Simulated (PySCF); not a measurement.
## Vertical excitation energies

Compound: Cu(SMe2)F, C2H6CuFS (singlet state).
SMILES: `C[S](C)->[Cu][F]`

Theory: TDDFT wB97X-D/def2-SVPD, vertical, gas phase, core orbitals frozen in the response in PySCF 2.14.0, density-fitted response routines. Geometry: PBE0-D3(BJ)/def2-SVP; no solvent, vibrations or thermal averaging.

Task: List the vertical singlet excitations with oscillator strengths and describe the spectrum.

Result: 

```json
{"state": "S1", "λ (nm)": "246.0", "E (eV)": "5.04", "f": "0.024", "main configurations (H = HOMO, L = LUMO)": "H→L+1 (86%)"}
{"state": "S2", "λ (nm)": "237.2", "E (eV)": "5.23", "f": "0.010", "main configurations (H = HOMO, L = LUMO)": "H-1→L (41%), H→L (18%), H-1→L+3 (16%)"}
{"state": "S3", "λ (nm)": "233.1", "E (eV)": "5.32", "f": "0.017", "main configurations (H = HOMO, L = LUMO)": "H→L (27%), H-2→L+1 (18%), H-1→L+1 (13%)"}
{"state": "S4", "λ (nm)": "232.8", "E (eV)": "5.33", "f": "0.0076", "main configurations (H = HOMO, L = LUMO)": "H-1→L+1 (66%)"}
{"state": "S5", "λ (nm)": "230.7", "E (eV)": "5.37", "f": "0.017", "main configurations (H = HOMO, L = LUMO)": "H-2→L (49%), H-2→L+3 (22%)"}
{"state": "S6", "λ (nm)": "219.2", "E (eV)": "5.66", "f": "0.031", "main configurations (H = HOMO, L = LUMO)": "H→L+2 (36%), H-2→L+1 (22%), H→L (11%)"}
{"state": "S7", "λ (nm)": "216.1", "E (eV)": "5.74", "f": "0.020", "main configurations (H = HOMO, L = LUMO)": "H→L+2 (30%), H-1→L+2 (19%), H-3→L+1 (14%)"}
{"state": "S8", "λ (nm)": "211.1", "E (eV)": "5.87", "f": "0.0004", "main configurations (H = HOMO, L = LUMO)": "H-3→L (52%), H-3→L+3 (22%)"}
{"state": "S9", "λ (nm)": "210.8", "E (eV)": "5.88", "f": "0.0028", "main configurations (H = HOMO, L = LUMO)": "H-4→L+1 (74%)"}
{"state": "S10", "λ (nm)": "210.4", "E (eV)": "5.89", "f": "0.0062", "main configurations (H = HOMO, L = LUMO)": "H-3→L+1 (32%), H-4→L (27%), H-4→L+3 (12%)"}
{"state": "S11", "λ (nm)": "208.9", "E (eV)": "5.93", "f": "0.018", "main configurations (H = HOMO, L = LUMO)": "H-3→L+1 (35%), H-4→L (16%), H-1→L+2 (11%)"}
{"state": "S12", "λ (nm)": "205.2", "E (eV)": "6.04", "f": "0.0003", "main configurations (H = HOMO, L = LUMO)": "H-2→L+2 (71%)"}
{"state": "S13", "λ (nm)": "193.1", "E (eV)": "6.42", "f": "0.046", "main configurations (H = HOMO, L = LUMO)": "H-1→L+2 (34%), H-2→L+1 (22%), H→L (11%)"}
{"state": "S14", "λ (nm)": "191.0", "E (eV)": "6.49", "f": "0.0008", "main configurations (H = HOMO, L = LUMO)": "H-3→L+2 (71%)"}
{"state": "S15", "λ (nm)": "190.3", "E (eV)": "6.51", "f": "0.011", "main configurations (H = HOMO, L = LUMO)": "H-4→L+2 (76%)"}
```

Triplets, Tamm–Dancoff:

| state | E (eV) | λ (nm) | main configurations (H = HOMO, L = LUMO) |
| --- | --- | --- | --- |
| T1 | 4.62 | 268.4 | H→L (52%), H→L+3 (23%) |
| T2 | 4.84 | 256.4 | H→L+1 (85%) |
| T3 | 5.00 | 248.0 | H-1→L (51%), H-1→L+3 (23%) |
| T4 | 5.12 | 242.1 | H-2→L (48%), H-2→L+3 (23%) |

The lowest singlet lies at 5.04 eV (246 nm, ultraviolet) and is weak; its leading configuration is HOMO→LUMO+1 (86%). The most intense listed level is S13 at 6.42 eV (193 nm, f = 0.046), 1.38 eV above S1. S3/S4 and S8/S9 lie within about 0.01 eV of each other in each set. For S1 the Löwdin share of copper is 70% in HOMO and 22% in LUMO+1. The listed states span 1.47 eV, and the widest gap between neighbours is 0.38 eV (S12 to S13). Orbital energies (eV): HOMO-3 -9.81, HOMO-2 -9.09, HOMO-1 -8.97, HOMO -8.66, LUMO 1.08, LUMO+1 1.11, LUMO+2 1.63. Of the 15 states listed, 9 reach f = 0.01 and 2 stay under 0.0005. Only the lowest 15 singlets were computed, as vertical energies without vibronic structure.

A run of the TDDFT wB97X-D/def2-SVPD calculation behind this (11 atoms in its input) needed 86 s of wall time on one thread of AMD EPYC, with a peak memory of 0.79 GiB. The host was shared, so the time is rough.
